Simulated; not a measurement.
All-electron atom: B in [He] 2s2 2p1.

All-electron calculation, scalar-relativistic Kohn-Sham, r2SCAN, spin-polarised, spherical densities, finite nucleus; open shells are filled with parallel spins first; meta-GGA in the generalised Kohn-Sham scheme; Fermi nuclear charge, rms radius 2.406 fm. Program: a radial shooting solver on a logarithmic mesh with Libxc functionals.

Energy parts (eV):
part                     energy
total                  -670.195
kinetic                 668.000
electron-nucleus      -1548.866
Hartree                 314.955
exchange-correlation   -104.284

Orbitals (lengths in bohr, moments of r in powers of bohr):
orbital,occ.,eigenvalue (eV),<r^2>
1s up,1,-183.8320,0.1463
1s down,1,-183.4956,0.1455
2s up,1,-10.5173,4.535
2s down,1,-8.8406,4.764
2p up,1,-4.0290,6.429
2p down,0,-2.5794,6.736

The highest occupied level is 2p up at -4.029 eV. The spin density at the nucleus is -0.00064 e/bohr^3 (1s -0.09556, 2s 0.09492). For comparison, the ionisation energy in NIST's Atomic Spectra Database is 8.298 eV (measured). In exact Kohn-Sham theory the highest level is minus the ionisation energy, but local and semilocal functionals leave it too shallow, through self-interaction and a potential that decays too fast; potentials with the right tail come closer. The electron density at the nucleus is 73.1 e/bohr^3 (large components only). Summed over all electrons, <r^2> = 16.02 bohr^2, which gives a Langevin (diamagnetic) susceptibility term of -12.7 x 10^-6 cm^3/mol. Spin moment in Bohr magnetons: 1.

The run behind this took 0.17 s of wall time on one thread (processor not recorded).
